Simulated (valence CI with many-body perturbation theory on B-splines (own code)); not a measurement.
# Mc CIX: E2, M1, M2 decay

Method: configuration interaction combined with many-body perturbation theory (CI+MBPT): five valence electrons over a frozen Dirac-Fock core [He], radial functions for each j: 11 s, 11 p, 10 d, 8 f, 5 g, 2 h, with the one-electron correlation potential Σ1, the two-electron term Σ2, the three-electron term Σ3, Breit, model QED; selected CI, second order for the rest, scaled by the run's own slope (own B-spline code, finite nucleus).

No measured spectrum was set against this ion. As an estimate, large intervals hold to a few tenths of a per cent, small ones and those within an open d or f shell to about a per cent. Among the levels kept, up to 5200 cm⁻¹ of a level comes from second order outside the variational space, and about a tenth of that is noise between levels of different J, which matters for small intervals. The start configuration was taken from a lighter ion of the sequence.

Lines 1 to 50 of 105 in falling wavelength, among levels below 39547 eV, chosen from the decays that carry over 1 % of a level's rate. Wavelengths and rates use the calculated energies. Electric multipoles are in the length gauge, E1 and E2 with the static RPA response of the core. Weak lines are less certain than strong ones. Lines between different terms over intervals too small for the method are left out, as are lines whose strength nearly cancels. The highest levels of a list are the least certain.

Levels are named by their leading jj configuration (3d3/2^4 stands for four electrons in 3d with j = 3/2), which in mixed levels can hold well under half, so a name can repeat and another be missing. Letters in brackets count levels of one name in rising energy.

```
λ vac (nm)                               Upper                        Lower  Type   A (s⁻¹)  Branch %
    0.2540      (2s 2p1/2^2 2p3/2 3d5/2) J=9/2  (2s 2p1/2^2 2p3/2 3s) J=5/2    E2  1.98e+11       3.4
    0.2534      (2s^2 2p1/2 2p3/2 3d5/2) J=9/2  (2s^2 2p1/2 2p3/2 3s) J=5/2    E2  2.00e+11       2.8
    0.2177        (2s^2 2p1/2^2 6h11/2) J=11/2   (2s^2 2p1/2^2 4f7/2) J=7/2    E2  4.94e+12       2.1
    0.2130          (2s^2 2p1/2^2 6h9/2) J=9/2   (2s^2 2p1/2^2 4f5/2) J=5/2    E2  4.78e+12       2.0
    0.1463          (2s^2 2p1/2^2 4p3/2) J=3/2   (2s^2 2p1/2^2 3p3/2) J=3/2    E2  2.43e+12       1.0
    0.1048          (2s^2 2p1/2^2 5g9/2) J=9/2   (2s^2 2p1/2^2 3d5/2) J=5/2    E2  1.82e+13       2.9
   0.09902          (2s^2 2p1/2^2 5g7/2) J=7/2   (2s^2 2p1/2^2 3d3/2) J=3/2    E2  1.73e+13       2.7
   0.09881          (2s^2 2p1/2^2 4d3/2) J=3/2      (2s^2 2p1/2^2 3s) J=1/2    E2  1.32e+13       1.1
   0.09760          (2s^2 2p1/2^2 4f5/2) J=5/2   (2s^2 2p1/2^2 3p1/2) J=1/2    E2  2.66e+13       1.2
   0.09554          (2s^2 2p1/2 2p3/2^2) J=3/2   (2s^2 2p1/2^2 2p3/2) J=3/2    M1  1.60e+13      98.6
   0.09554          (2s^2 2p1/2 2p3/2^2) J=3/2   (2s^2 2p1/2^2 2p3/2) J=3/2    E2  2.27e+11       1.4
   0.09547          (2s^2 2p1/2 2p3/2^2) J=5/2   (2s^2 2p1/2^2 2p3/2) J=3/2    M1  2.65e+12      77.1
   0.09547          (2s^2 2p1/2 2p3/2^2) J=5/2   (2s^2 2p1/2^2 2p3/2) J=3/2    E2  7.84e+11      22.9
   0.09520  (2s^2 2p1/2 2p3/2 3p3/2) J=5/2 [a]   (2s^2 2p1/2^2 3p3/2) J=3/2    M1  9.88e+12       4.0
   0.09519      (2s^2 2p1/2 2p3/2 3p1/2) J=1/2   (2s^2 2p1/2^2 3p1/2) J=1/2    M1  1.08e+13      29.5
   0.09518  (2s^2 2p1/2 2p3/2 3p1/2) J=3/2 [a]   (2s^2 2p1/2^2 3p1/2) J=1/2    M1  7.08e+12      20.0
   0.09517  (2s^2 2p1/2 2p3/2 3p3/2) J=1/2 [a]   (2s^2 2p1/2^2 3p3/2) J=3/2    M1  7.26e+12       2.9
   0.09517      (2s^2 2p1/2 2p3/2 3p1/2) J=5/2   (2s^2 2p1/2^2 3p1/2) J=1/2    E2  5.66e+11       1.7
   0.09517  (2s^2 2p1/2 2p3/2 3p3/2) J=3/2 [a]   (2s^2 2p1/2^2 3p3/2) J=3/2    M1  3.56e+12       1.4
   0.09512  (2s^2 2p1/2 2p3/2 3d5/2) J=7/2 [a]   (2s^2 2p1/2^2 3d5/2) J=5/2    M1  9.50e+12      17.0
   0.09507      (2s^2 2p1/2 2p3/2 3d5/2) J=9/2   (2s^2 2p1/2^2 3d5/2) J=5/2    E2  4.42e+11       6.2
   0.09481                (2s^2 2p3/2^3) J=3/2   (2s^2 2p1/2 2p3/2^2) J=1/2    M1  4.05e+12       7.7
   0.09477  (2s^2 2p1/2 2p3/2 3p3/2) J=3/2 [b]   (2s^2 2p1/2^2 3p3/2) J=3/2    M1  7.30e+12       3.0
   0.09458          (2s^2 2p1/2 2p3/2^2) J=1/2   (2s^2 2p1/2^2 2p3/2) J=3/2    M1  8.17e+12      93.3
   0.09458          (2s^2 2p1/2 2p3/2^2) J=1/2   (2s^2 2p1/2^2 2p3/2) J=3/2    E2  5.86e+11       6.7
   0.09437  (2s^2 2p1/2 2p3/2 3p3/2) J=1/2 [b]   (2s^2 2p1/2^2 3p3/2) J=3/2    M1  3.61e+12       1.3
   0.09420  (2s^2 2p1/2 2p3/2 3p1/2) J=3/2 [b]   (2s^2 2p1/2^2 3p1/2) J=1/2    M1  3.61e+12       3.7
   0.09393                (2s^2 2p3/2^3) J=3/2   (2s^2 2p1/2 2p3/2^2) J=5/2    M1  4.17e+12       7.9
   0.09393                (2s^2 2p3/2^3) J=3/2   (2s^2 2p1/2 2p3/2^2) J=5/2    E2  1.26e+12       2.4
   0.09387                (2s^2 2p3/2^3) J=3/2   (2s^2 2p1/2 2p3/2^2) J=3/2    M1  1.65e+13      31.4
   0.09156      (2s 2p1/2^2 2p3/2 3d5/2) J=9/2   (2s^2 2p1/2^2 3d5/2) J=5/2    M2  1.28e+11       2.2
   0.08979          (2s^2 2p1/2^2 6g9/2) J=9/2   (2s^2 2p1/2^2 3d5/2) J=5/2    E2  1.34e+13       3.7
   0.08539          (2s^2 2p1/2^2 6g7/2) J=7/2   (2s^2 2p1/2^2 3d3/2) J=3/2    E2  1.29e+13       3.4
   0.06243      (2s^2 2p1/2 2p3/2 3p1/2) J=1/2   (2s^2 2p1/2 2p3/2^2) J=1/2    M1  2.26e+12       6.2
   0.06243  (2s^2 2p1/2 2p3/2 3p1/2) J=3/2 [a]   (2s^2 2p1/2 2p3/2^2) J=1/2    E2  2.42e+12       6.8
   0.06243  (2s^2 2p1/2 2p3/2 3p1/2) J=3/2 [a]   (2s^2 2p1/2 2p3/2^2) J=1/2    M1  1.34e+12       3.8
   0.06242      (2s^2 2p1/2 2p3/2 3p1/2) J=5/2   (2s^2 2p1/2 2p3/2^2) J=1/2    E2  5.92e+12      17.5
   0.06217          (2s^2 2p1/2^2 3p1/2) J=1/2   (2s^2 2p1/2^2 2p3/2) J=3/2    E2  3.03e+13      81.6
   0.06217          (2s^2 2p1/2^2 3p1/2) J=1/2   (2s^2 2p1/2^2 2p3/2) J=3/2    M1  6.79e+12      18.3
   0.06205      (2s^2 2p1/2 2p3/2 3p1/2) J=1/2   (2s^2 2p1/2 2p3/2^2) J=5/2    E2  6.13e+12      16.8
   0.06205  (2s^2 2p1/2 2p3/2 3p1/2) J=3/2 [a]   (2s^2 2p1/2 2p3/2^2) J=5/2    M1  4.52e+12      12.8
   0.06205  (2s^2 2p1/2 2p3/2 3p1/2) J=3/2 [a]   (2s^2 2p1/2 2p3/2^2) J=5/2    E2  8.08e+11       2.3
   0.06204      (2s^2 2p1/2 2p3/2 3p1/2) J=5/2   (2s^2 2p1/2 2p3/2^2) J=5/2    E2  1.71e+13      50.5
   0.06204      (2s^2 2p1/2 2p3/2 3p1/2) J=5/2   (2s^2 2p1/2 2p3/2^2) J=5/2    M1  3.22e+12       9.5
   0.06203      (2s^2 2p1/2 2p3/2 3p1/2) J=1/2   (2s^2 2p1/2 2p3/2^2) J=3/2    E2  9.20e+12      25.1
   0.06203      (2s^2 2p1/2 2p3/2 3p1/2) J=1/2   (2s^2 2p1/2 2p3/2^2) J=3/2    M1  5.77e+12      15.8
   0.06202  (2s^2 2p1/2 2p3/2 3p1/2) J=3/2 [a]   (2s^2 2p1/2 2p3/2^2) J=3/2    E2  1.70e+13      48.0
   0.06202      (2s^2 2p1/2 2p3/2 3p1/2) J=5/2   (2s^2 2p1/2 2p3/2^2) J=3/2    E2  4.27e+12      12.6
   0.06201  (2s^2 2p1/2 2p3/2 3p1/2) J=3/2 [b]   (2s^2 2p1/2 2p3/2^2) J=1/2    E2  3.49e+12       3.6
   0.06163  (2s^2 2p1/2 2p3/2 3p1/2) J=3/2 [b]   (2s^2 2p1/2 2p3/2^2) J=5/2    E2  1.63e+13      16.9
```

The calculation behind this needed 1.7 min (wall time) on one thread of Intel Xeon Platinum 8488C (Sapphire Rapids). The host was shared with other jobs.
